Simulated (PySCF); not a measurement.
Species: C5H12N2SSi2.
Atom-mapped SMILES: `[N:1]#[C:2][Si@H:3]([S:4][SiH3:5])[N:6]1[CH2:7][CH2:8][CH2:9][CH2:10]1` (hydrogens: H11 on Si3; H12, H13, H14 on Si5; H15, H16 on C7; H17, H18 on C8; H19, H20 on C9; H21, H22 on C10)

A GFN2-xTB structure with every atom displaced at random (by about 0.01 Å) was refined with PBE0-D3(BJ)/def2-SVP geometry optimisation, gas phase (PySCF). Values at the start:

| coordinate | start |
| --- | --- |
| N1≡C2 | 1.141 Å |
| C2–Si3 | 1.876 Å |
| Si3–S4 | 2.173 Å |
| Si3–N6 | 1.686 Å |
| Si3–H11 | 1.472 Å |
| S4–Si5 | 2.109 Å |
| Si5–H12 | 1.455 Å |
| N6–C7 | 1.450 Å |
| C7–C8 | 1.538 Å |
| C7–H15 | 1.106 Å |
| C7–H16 | 1.069 Å |
| C8–C9 | 1.543 Å |
| C8–H17 | 1.096 Å |
| C8–H18 | 1.067 Å |
| C2–Si3–S4 | 105.8° |
| C2–Si3–N6 | 115.9° |
| Si3–S4–Si5 | 103.0° |
| Si3–N6–C7 | 124.5° |
| Si3–N6–C10 | 121.2° |
| S4–Si3–N6 | 107.9° |
| C7–N6–C10 | 104.9° |
| C7–C8–C9 | 103.9° |
| C2–Si3–S4–Si5 | 58° |
| C2–Si3–N6–C7 | 85° |
| Si3–N6–C7–C8 | -105° |
| Si3–N6–C10–C9 | 106° |

Q: How do these coordinates change at the PBE0-D3(BJ)/def2-SVP level?

A: 
```
   coordinate  PBE0-D3(BJ)/def2-SVP (Å or °)  change
       S4–Si5                          2.165  +0.056
       Si3–S4                          2.132  -0.041
      Si5–H12                          1.490  +0.035
       C8–H18                          1.100  +0.033
       C7–H16                          1.100  +0.031
        N1≡C2                          1.161  +0.020
       Si3–N6                          1.705  +0.019
      Si3–H11                          1.484  +0.012
        N6–C7                          1.455  +0.005
       C8–H17                          1.100  +0.004
       C2–Si3                          1.878  +0.002
        C8–C9                          1.544  +0.001
        C7–C8                          1.537  -0.001
       C7–H15                          1.106   0.000
    C2–Si3–N6                          111.5    -4.4
   Si3–N6–C10                          125.2    +4.0
    Si3–N6–C7                          123.3    -1.2
    S4–Si3–N6                          109.0    +1.1
    C7–N6–C10                          105.9    +1.0
     C7–C8–C9                          104.7    +0.8
   Si3–S4–Si5                          102.2    -0.8
    C2–Si3–S4                          106.3    +0.5
C2–Si3–S4–Si5                             29     -29
 C2–Si3–N6–C7                             59     -26
 Si3–N6–C7–C8                           -116     -11
Si3–N6–C10–C9                            115      +9
```

The energy falls by 7.1 kcal/mol over 20 energy and gradient evaluations, the largest force component goes from 0.0484 to 7.5e-05 Eh/bohr, and the atoms move by 0.576 Å rms after alignment. The bond that changes most is S4–Si5 (ends: sulfur bonded to 2 Si; SiH3 silicon), which lengthens by 0.056 Å. Bonds longer at the end by more than 0.005 Å: 15 of 22; shorter: 1. Among the dihedrals that turn most is H11–Si3–N6–C10, from 65° to 26°. Rotational constants go from 1529, 517.8, 446.0 to 1585, 499.4, 442.9 MHz.

The run used 212 basis functions and 140 SCF cycles in all. Hardware: an Intel Xeon at 2.70 GHz with one thread (shared host). Cost: 14 min of wall time, 0.96 GiB resident at most.

No PBE0-D3(BJ)/def2-SVP frequencies stand behind this structure, so it isn't proved a minimum. The numbers are those of one conformer.
